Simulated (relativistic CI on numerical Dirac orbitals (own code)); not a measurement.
# Electric-dipole lines of Sg³⁷⁺

Computed by Dirac-Coulomb-Breit CI, KLI orbitals optimised for each configuration, model QED, unscaled Slater integrals (own radial code, finite nucleus).

CI space (outside the closed core [Kr] 4d10 4f14): 5s²5p⁶5d, 5s²5p⁶5f, 5s²5p⁵5d², 5s²5p⁶5g, 5s²5p⁵5d5f, 5s²5p⁶6s, 5s5p⁶5d², 5s²5p⁶6p, 5s²5p⁵5d5g, 5s5p⁶5d5f, 5s²5p⁶6d, 5s²5p⁵5d6s, 5p⁶5d³, 5p⁵5d⁴, 5p⁵5d³5f. Double excitations out of closed p, d and f shells are left out; levels of such configurations are missing from the list, as are those of other unlisted configurations, and high levels can miss mixing partners. These lack a partner that the ground configuration has and come out too high: 5s²5p⁵5d5g, 5s²5p⁵5d6s.

```csv
λ vac (nm),Lower,Upper,A (s⁻¹),log gf,S velocity/length
2.8861,5s²5p⁶5d ²D3/2 [1],5s²5p⁵5d6s ²F°5/2 [134],2.88e+12,0.33,0.89
2.9043,5s²5p⁶5d ²D5/2 [2],5s²5p⁵5d6s ²F°7/2 [141],2.65e+12,0.43,0.90
3.6472,5s²5p⁶5d ²D3/2 [1],5s²5p⁵5d² ²D°3/2 [38],8.55e+12,0.83,0.82
3.6716,5s²5p⁶5d ²D5/2 [2],5s²5p⁵5d² ²P°3/2 [56],5.48e+12,0.65,0.89
3.6819,5s²5p⁶5d ²D5/2 [2],5s²5p⁵5d² ²F°7/2 [55],5.71e+12,0.97,0.82
3.6833,5s²5p⁶5d ²D3/2 [1],5s²5p⁵5d² ²P°1/2 [37],5.45e+12,0.35,0.89
3.6983,5s²5p⁶5d ²D5/2 [2],5s²5p⁵5d² ²D°5/2 [52],5.93e+12,0.86,0.80
3.8459,5s²5p⁶5d ²D3/2 [1],5s²5p⁵5d² ⁴G°5/2 [35],1.72e+12,0.36,0.81
4.3079,5s²5p⁵5d² ²H°11/2 [13],5s5p⁶5d² ²G9/2 [148],2.17e+12,0.78,1.04
4.3142,5s²5p⁵5d² ²G°7/2 [6],5s5p⁶5d² ⁴F5/2 [137],2.59e+12,0.64,0.98
4.3309,5s²5p⁵5d² ⁴G°9/2 [9],5s5p⁶5d² ⁴F7/2 [143],2.29e+12,0.71,1.01
5.5141,5s²5p⁵5d² ⁴F°5/2 [5],5s²5p⁵5d5f ²G7/2 [62],1.10e+12,0.60,0.90
5.5224,5s²5p⁶5d ²D3/2 [1],5s²5p⁶5f ²F°5/2 [30],2.52e+12,0.84,0.84
5.5280,5s²5p⁵5d² ²G°7/2 [6],5s²5p⁵5d5f ²H9/2 [63],1.61e+12,0.87,0.94
5.5655,5s²5p⁵5d² ⁴D°3/2 [3],5s²5p⁵5d5f ⁴F5/2 [54],1.43e+12,0.60,0.89
5.5849,5s²5p⁵5d² ⁴G°9/2 [9],5s²5p⁵5d5f ⁴G11/2 [91],7.55e+11,0.63,0.91
5.6025,5s²5p⁵5d² ²H°11/2 [13],5s²5p⁵5d5f ⁴H13/2 [96],1.97e+12,1.11,0.91
5.6044,5s²5p⁵5d² ²G°9/2 [19],5s²5p⁵5d5f ⁴G11/2 [108],1.81e+12,1.01,0.87
5.6369,5s²5p⁵5d² ⁴G°9/2 [9],5s²5p⁵5d5f ²H11/2 [87],7.47e+11,0.63,0.93
5.9725,5s²5p⁵5d² ⁴F°9/2 [26],5s²5p⁵5d5f ²H11/2 [119],1.86e+12,1.08,0.86
5.9927,5s²5p⁵5d² ⁴G°11/2 [23],5s²5p⁵5d5f ²I13/2 [114],2.06e+12,1.19,0.90
6.0950,5s²5p⁶5d ²D5/2 [2],5s²5p⁶5f ²F°7/2 [33],1.88e+12,0.92,0.87
6.1805,5s²5p⁶5d ²D5/2 [2],5s²5p⁵5d² ²D°5/2 [32],1.82e+12,0.80,0.72
6.1887,5s²5p⁶5f ²F°5/2 [30],5s²5p⁵5d5f ²F7/2 [126],2.17e+12,1.00,0.87
6.2241,5s²5p⁶5d ²D3/2 [1],5s²5p⁵5d² ²P°1/2 [22],1.82e+12,0.33,0.81
6.2938,5s²5p⁶5d ²D5/2 [2],5s²5p⁵5d² ²P°3/2 [31],1.61e+12,0.58,0.83
6.2991,5s²5p⁵5d² ⁴G°9/2 [9],5s²5p⁵5d5f ²H11/2 [60],6.34e+11,0.66,0.95
6.3229,5s²5p⁶5f ²F°7/2 [33],5s²5p⁵5d5f ²G9/2 [133],3.27e+12,1.29,0.83
6.3855,5s²5p⁶5d ²D3/2 [1],5s²5p⁵5d² ²D°3/2 [21],1.52e+12,0.57,0.70
6.5330,5s²5p⁶5d ²D3/2 [1],5s²5p⁵5d² ²F°5/2 [20],6.16e+11,0.37,0.56
```

Terms are leading LS components. Brackets give the number of a level in order of energy, since labels repeat. The list gives strong lines, with weight on those to low levels, among the lowest 200 of 1745 levels, so that lines to higher ones, which can be the strongest, are missing. Levels whose partners in the same complex of configurations lie outside the list can be far off, and so can their lines. Rates are taken at the computed energies, electric ones in the length gauge. A velocity-to-length ratio far from 1 marks an uncertain rate.

At this charge energies of transitions that change n are usually good to better than 1 %, and those within a shell (Δn = 0) to a few per cent.

Question: From the table, what is the radiative lifetime of 5s²5p⁵5d6s ²F°5/2?

Answer: The listed rates from this level add up to about 2.88e+12 s⁻¹, 100 % of its decay; with all channels τ = 3.47e-13 s.

LS names give the leading component of a level, which can be under half, so a name can repeat, a term be missing and a line seem to break the LS rules.

Timing: the calculation behind this took 1.8 s of wall time on one thread of Intel Xeon Platinum 8488C (Sapphire Rapids). The host was shared with other jobs, which can slow a run.
